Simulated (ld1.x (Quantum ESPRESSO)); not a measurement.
# Configuration tests for lutetium (Lu) (PAW)

ld1.x (Quantum ESPRESSO) 7.5 input, shortened:

```
&input
   title='Lu', zed=71., rel=1, dft='PZ', iswitch=3,
   config='[Xe] 4f14 5d1 6s2 6p0'
 /
 &inputp
   pseudotype=3, lpaw=.true., tm=.true., lloc=-2, rcloc=1.30,
   nlcc=.true., new_core_ps=.true., rcore=1.50,
   which_augfun='BESSEL', rmatch_augfun=1.55
 /
6
5S  1  0   2.00   0.00  1.50  1.65  0.0
6S  2  0   2.00   0.00  1.50  1.65  0.0
5P  2  1   6.00   0.00  2.20  2.65  0.0
6P  3  1   0.00   0.00  2.20  2.65  0.0
5D  3  2   1.00   0.00  1.65  2.20  0.0
5D  3  2   0.00   0.25  1.65  2.20  0.0
 &test
   configts(1)='5s2 5p6 5d1 6s2 6p0'
 /
```

Energies are relative to the spin-unpolarised reference configuration 5s2 5p6 5d1 6s2 6p0; without spin polarisation the order of configurations can differ from experiment.

Its overlap operator is not positive definite in a basis up to 400 Ry (lowest eigenvalue p -0.39), so the file is unfit for use: the generalised eigenproblem breaks down once the basis is large enough, and its test numbers describe a broken file.

```json
{"valence configuration": "5s2 5p6 5d1 6s1 6p0", "charge": "+1", "ΔE all-electron (eV)": "7.581", "error AE − PS (meV)": "-4.8"}
{"valence configuration": "5s2 5p6 5d1 6s0 6p0", "charge": "+2", "ΔE all-electron (eV)": "21.153", "error AE − PS (meV)": "-25"}
{"valence configuration": "5s2 5p6 5d0 6s0 6p0", "charge": "+3", "ΔE all-electron (eV)": "41.365", "error AE − PS (meV)": "-122"}
{"valence configuration": "5s2 5p6 5d2 6s0 6p0", "charge": "+1", "ΔE all-electron (eV)": "10.120", "error AE − PS (meV)": "-4.3"}
{"valence configuration": "5s2 5p6 5d1 6s1.5 6p0", "charge": "+0.5", "ΔE all-electron (eV)": "3.078", "error AE − PS (meV)": "-1.5"}
{"valence configuration": "5s2 5p6 5d1 6s1 6p1", "charge": "0", "ΔE all-electron (eV)": "3.518", "error AE − PS (meV)": "+1.5"}
{"valence configuration": "5s2 5p6 5d1 6s0 6p1", "charge": "+1", "ΔE all-electron (eV)": "11.954", "error AE − PS (meV)": "+2.8"}
```

The ghost test of this file was not conclusive.

The calculation behind this took 2.8 s of wall time on one thread (processor not recorded).
